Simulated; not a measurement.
Program: an electronic-structure code.

input.yaml

```yaml
crystal:
  periodic: [false, false, false]
  atoms:
    - { symbol: "N", position_ang: [-0.40871, 0.591308, -1.885507] }
    - { symbol: C, position_ang: [-0.297409, 0.028646, -0.752859] }
    - { symbol: Si, position_ang: [0.801925, -1.104552, 0.263702] }
    - { symbol: C, position_ang: [-0.407353, 0.324722, 0.698773] }
    - { symbol: Cl, position_ang: [-0.143683, 1.988669, 1.334382] }
    - { symbol: H, position_ang: [-0.848486, 1.528075, -1.777804] }
    - { symbol: H, position_ang: [2.263522, -0.840727, 0.152963] }
    - { symbol: H, position_ang: [0.436094, -2.451814, 0.792544] }
    - { symbol: H, position_ang: [-1.307402, -0.110528, 1.156607] }
magnetization:
  spin_polarized: true
  initial_magnetization: 1
basis:
  gaussian: { orbitals: def2-mTZVP }
hamiltonian:
  xc: pbe
  dispersion: d4
neb:
  order_check: false
  images: 7
  f_tol: 0.03
  max_iterations: 8
  initial_path: linear
  final_atoms:
    - { symbol: "N", position_ang: [-0.66999335, 1.05004423, -1.57868466] }
    - { symbol: C, position_ang: [-0.40064959, 0.25606064, -0.62690941] }
    - { symbol: Si, position_ang: [0.74745423, -1.01043612, 0.20556054] }
    - { symbol: C, position_ang: [-0.42247818, 0.36163524, 0.84898162] }
    - { symbol: Cl, position_ang: [-0.07652425, 1.90630024, 1.69707048] }
    - { symbol: H, position_ang: [-0.39283876, 0.64994541, -2.48958185] }
    - { symbol: H, position_ang: [2.2025481, -0.72881256, 0.05206265] }
    - { symbol: H, position_ang: [0.4121238, -2.41535089, 0.58705991] }
    - { symbol: H, position_ang: [-1.31114399, -0.1155872, 1.28724172] }
```

Run as:

```bash
$ dft run input.yaml --threads 2 --pin off --max-ram 3072MiB --backend cpu --events-out ev --progress --plain --runs-dir out
```

Does this input run?

The program refused the input.

```
Error: a molecule whose nuclei and cores have a total charge of 54 cannot have a net charge of 0 together with 1 unpaired electrons
```

Cost: the PBE-D4/def2-mTZVP path search behind this (9 atoms in its input) lasted 0.06 s of wall time on 2 threads of Arm Neoverse N1. The host was shared with other jobs. The program was a development build.
